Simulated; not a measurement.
BeMe(NMe2) (C₃H₉BeN), relaxed as a singlet with RKS PBE-D4/def2-SVP, starting from the GFN2-xTB geometry. Force threshold 0.02 eV/Å.

Start:

```xyz
14

Be    0.413    0.541    0.658
C     1.162    1.508    1.886
H     2.225    1.687    1.738
H     1.089    1.072    2.881
H     0.725    2.500    1.990
N    -0.243   -0.318   -0.402
C    -0.334   -1.757   -0.357
C    -0.865    0.195   -1.599
H    -1.382   -2.085   -0.361
H     0.142   -2.127    0.548
H     0.163   -2.210   -1.225
H    -0.785    1.279   -1.619
H    -0.381   -0.208   -2.498
H    -1.928   -0.078   -1.638
```

```
step  energy (eV)  largest force component (eV/Å)  SCF passes
   1   -5138.6495                           1.264          17
   2   -5138.7606                           0.377          20
   3   -5138.7696                           0.095          20
   4   -5138.7697                           0.038          13
   5   -5138.7698                           0.014          13
```

Force components are those of the run's own axes.

End:

```
atom   x (Å)   y (Å)   z (Å)
 Be1   0.425   0.540   0.671
  C2   1.150   1.487   1.859
  H3   2.233   1.664   1.682
  H4   1.063   1.027   2.869
  H5   0.672   2.489   1.941
  N6  -0.238  -0.314  -0.395
  C7  -0.319  -1.761  -0.327
  C8  -0.857   0.231  -1.589
  H9  -1.377  -2.124  -0.326
 H10   0.161  -2.145   0.598
 H11   0.188  -2.252  -1.193
 H12  -0.779   1.338  -1.611
 H13  -0.378  -0.154  -2.524
 H14  -1.943  -0.027  -1.655
```

By distances, no bond broke or formed. The bond that changes most is Be1–C2, from 1.73 to 1.68 Å (atoms count from 1).

No frequencies were taken in this run, so the end may be a saddle point.

Hardware: 2 threads of Arm Neoverse N1 on a shared host. Wall time 12 s.
